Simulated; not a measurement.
Initial-state core-level shifts of the protactinium ion Pa3+ when its valence configuration changes from [Rn] 5f2. Calculated with a radial shooting solver on a logarithmic mesh with Libxc functionals: scalar-relativistic Kohn-Sham, PBE, spin-polarised, spherical densities, finite nucleus; open shells are filled with parallel spins first (spin-orbit coupling, left out, can overturn this in heavy ions); Fermi nuclear charge, rms radius 5.6995 fm. Shifts are changes of the shell-averaged eigenvalues in eV (positive: less bound); the change of the density at the nucleus, which sets a Mossbauer isomer shift, is in e/bohr^3, on a base of 6.298e+06.

valence               4p       4f       5s      6p  density at nucleus
5f1 7s1           -7.225   -7.261   -7.101  -4.051              +366.5
5f1 7p1           -8.486   -8.521   -8.353  -5.181              +102.2
7s2              -15.175  -15.250  -14.836  -8.258              +794.7
5f1.5 7p0.5       -4.150   -4.167   -4.094  -2.581               +48.1
5f0.5 6d1 7p0.5   -9.668   -9.724   -9.487  -5.039              +134.3
6d2              -10.866  -10.944  -10.624  -4.838              +169.6

Cost: 7 timed runs behind this took 0.34 to 0.36 s of wall time each (median 0.35 s), on one thread (processor not recorded).
